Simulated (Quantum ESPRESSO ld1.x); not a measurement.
Question: The nobelium ion No4+, configuration [Rn] 5f12. Calculated with ld1.x of Quantum ESPRESSO 7.5: Dirac Kohn-Sham, revPBE, spin-unpolarised, spherical densities, point nucleus; open shells fill j = l - 1/2 first. Some entries of the table are withheld. Estimate them.

| orbital | occ. | eigenvalue (Ry) | r(max) (bohr) | <1/r> (bohr^-1) |
|---|---|---|---|---|
| 1s1/2 | 2 | -11028.6 | 0.006594 | 151.4 |
| 2s1/2 | 2 | -2148.14 | 0.04101 | 39.23 |
| 2p1/2 | 2 | -2076.28 | 0.02829 | 38.99 |
| 2p3/2 | 4 | -1598.57 | 0.03864 | 25.71 |
| 3s1/2 | 2 | -561.775 | 0.1167 | 14.02 |
| 3p1/2 | 2 | -529.484 | 0.1073 | 13.87 |
| 3p3/2 | 4 | -416.443 | 0.1276 | 10.34 |
| 3d3/2 | 4 | -368.228 | (1) | 10.24 |
| 3d5/2 | 6 | -346.918 | (2) | 9.621 |
| 4s1/2 | 2 | -153.801 | 0.2587 | 5.998 |
| 4p1/2 | 2 | -138.897 | 0.2540 | 5.870 |
| 4p3/2 | 4 | -107.934 | 0.2920 | 4.663 |
| 4d3/2 | 4 | (3) | 0.2784 | 4.491 |
| 4d5/2 | 6 | (4) | 0.2888 | 4.271 |
| 4f5/2 | 6 | -49.7925 | 0.2400 | (5) |
| 4f7/2 | 8 | -48.2702 | 0.2445 | (6) |
| 5s1/2 | 2 | -38.3209 | 0.5241 | 2.729 |
| 5p1/2 | 2 | -32.1282 | 0.5342 | 2.610 |
| 5p3/2 | 4 | -23.9654 | 0.6092 | 2.146 |
| 5d3/2 | 4 | -15.0880 | 0.6417 | (7) |
| 5d5/2 | 6 | -13.8872 | 0.6647 | (8) |
| 6s1/2 | 2 | -8.08931 | 1.087 | 1.152 |
| 6p1/2 | 2 | -6.17112 | 1.169 | 1.035 |
| 6p3/2 | 4 | -4.78176 | 1.372 | 0.8451 |
| 5f5/2 | 6 | -4.02542 | 0.7693 | 1.367 |
| 5f7/2 | 6 | -3.83555 | 0.7851 | 1.329 |

Answer: 
(1) 3d3/2 r(max) (bohr): 0.09731
(2) 3d5/2 r(max) (bohr): 0.1025
(3) 4d3/2 eigenvalue (Ry): -85.1830
(4) 4d5/2 eigenvalue (Ry): -79.7676
(5) 4f5/2 <1/r> (bohr^-1): 4.038
(6) 4f7/2 <1/r> (bohr^-1): 3.956
(7) 5d3/2 <1/r> (bohr^-1): 1.929
(8) 5d5/2 <1/r> (bohr^-1): 1.840

The run behind this took 1 s of wall time on one thread (processor not recorded).
